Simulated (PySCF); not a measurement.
Worked example for isopropyl acetate: deprotonation at atom C1

Structure: `CC(=O)OC(C)C` (C5H10O2). Coordinates in Å; atoms count from 1 in this order:
```
C     2.7841    0.0692    0.0614
C     1.4025    0.0123    0.6449
O     1.1604   -0.1313    1.8178
O     0.4627    0.1759   -0.2929
C    -0.9148    0.1904    0.1257
C    -1.6632    1.0218   -0.8927
C    -1.4279   -1.2315    0.2424
H     2.7939   -0.2433   -0.9899
H     3.4600   -0.5521    0.6613
H     3.1409    1.1098    0.1144
H    -0.9515    0.6716    1.1164
H    -2.7247    1.0958   -0.6140
H    -1.5997    0.5659   -1.8927
H    -1.2495    2.0390   -0.9493
H    -2.4830   -1.2272    0.5550
H    -0.8543   -1.7942    0.9919
H    -1.3568   -1.7495   -0.7266
```

Level of theory: ωB97X-D3(BJ)/ma-def2-TZVP single points in PySCF, grid level 2; every species was optimised with PBE0-D3(BJ)/ma-def2-SVP. The prefix ma- adds one diffuse s and one diffuse p function on all atoms but H. ωB97X-D3(BJ) is ωB97X-V with D3(BJ) in place of VV10. Thermal corrections: GFN2-xTB frequencies, unscaled, ideal gas at 298.15 K and 1 bar, quasi-RRHO entropy. These were taken at the GFN2-xTB minima.

Step: `CC(=O)OC(C)C` → `C=C([O-])OC(C)C` + H⁺.

| species | charge | multiplicity | E / Eh |
| --- | --- | --- | --- |
| `CC(=O)OC(C)C` | 0 | 1 | -347.296766 |
| `C=C([O-])OC(C)C` | -1 | 1 | -346.685287 |

Thermal terms, products less reactant: Δ(H − E) = -32.31 kJ/mol, Δ(G − E) = -60.16 kJ/mol (the bare proton has no electronic energy, H = 5/2 RT). 1 Eh = 2625.50 kJ/mol.

Question: What are ΔE, ΔH and ΔG of this step?

Answer: ΔE = 0.611479 Eh = 1605.44 kJ/mol; ΔH = 1573.1 kJ/mol; ΔG = 1545.3 kJ/mol, all in the gas phase at 298.15 K and 1 bar. The digits show the arithmetic; the method itself can be off by 10 kJ/mol or more.

Known limits: C5, C6 are not listed: the run failed or kept an imaginary mode, or the ion rearranged or equalled another.

Time and hardware: 3 timed runs behind this (inputs of 16 to 17 atoms) took 24 s to 11 min of wall time each, on one thread of Arm Neoverse V1. The hosts were shared with other jobs, which can slow a run.
